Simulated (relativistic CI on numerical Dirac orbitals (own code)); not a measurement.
**Fm36+: q coefficients and field-shift factors**

Computed by Dirac-Coulomb-Breit CI, KLI orbitals optimised for each configuration, derivatives by finite differences, unscaled Slater integrals, QED left out (own radial code, finite nucleus).

CI space (outside the closed core [Kr] 4d10 4f14): 5s²5p², 5s5p³, 5s²5p5d, 5p⁴, 5s²5d², 5s5p²5d, 5s²5p5f, 5s5p²5f. Levels of other configurations are missing.

With x = (α/α₀)² − 1 an excitation energy changes as ω = ω₀ + qx; K = 2q/ω₀ is the relative enhancement. Terms are leading LS components, so labels can repeat. The field-shift factor is F = δν/δ⟨r²⟩ for the transition from the lowest level.

Lowest level 5s²5p² ³P0.

```csv
Level,ω₀ (cm⁻¹),q (cm⁻¹),K,F (GHz/fm²)
5s²5p² ³P1,967887,1.515e+06,3.13,-1290
5s²5p² ¹D2,993180,1.512e+06,3.04,-1290
5s5p³ ³P°2,1657859,1.709e+06,2.06,-8610
5s5p³ ³D°1,1751077,1.696e+06,1.94,-8380
5s²5p² ³P2,1981383,3.029e+06,3.06,-2630
5s²5p5d ³F°2,2026393,1.574e+06,1.55,-1240
5s²5p² ¹S0,2037540,3.03e+06,2.97,-2620
5s²5p5d ³D°1,2136698,1.56e+06,1.46,-1460
5s²5p5d ³P°2,2263272,1.788e+06,1.58,-1460
5s²5p5d ³F°3,2265354,1.778e+06,1.57,-1290
5s5p³ ³D°2,2602456,3.175e+06,2.44,-9730
5s5p³ ³D°3,2659779,3.195e+06,2.4,-9710
5s5p³ ³P°0,2693336,3.199e+06,2.38,-9710
5s5p²5d ³D1,2716475,1.779e+06,1.31,-8670
5s5p²5d ³D2,2738295,1.78e+06,1.3,-8650
5s5p³ ³P°1,2745273,3.212e+06,2.34,-9730
5s5p³ ¹D°2,2753977,3.185e+06,2.31,-9460
5s5p³ ³S°1,2761577,3.187e+06,2.31,-9780
5s5p²5d ³D3,2936475,1.969e+06,1.34,-8590
5s5p²5d ³F2,2983068,1.971e+06,1.32,-8710
5s²5p5d ³D°2,3093295,3.081e+06,1.99,-2850
5s²5p5d ³P°0,3105395,3.081e+06,1.98,-2690
5s²5p5d ³F°3,3106162,3.076e+06,1.98,-2530
```

At this charge energies of transitions that change n are usually good to better than 1 %, and those within a shell (Δn = 0) to a few per cent.
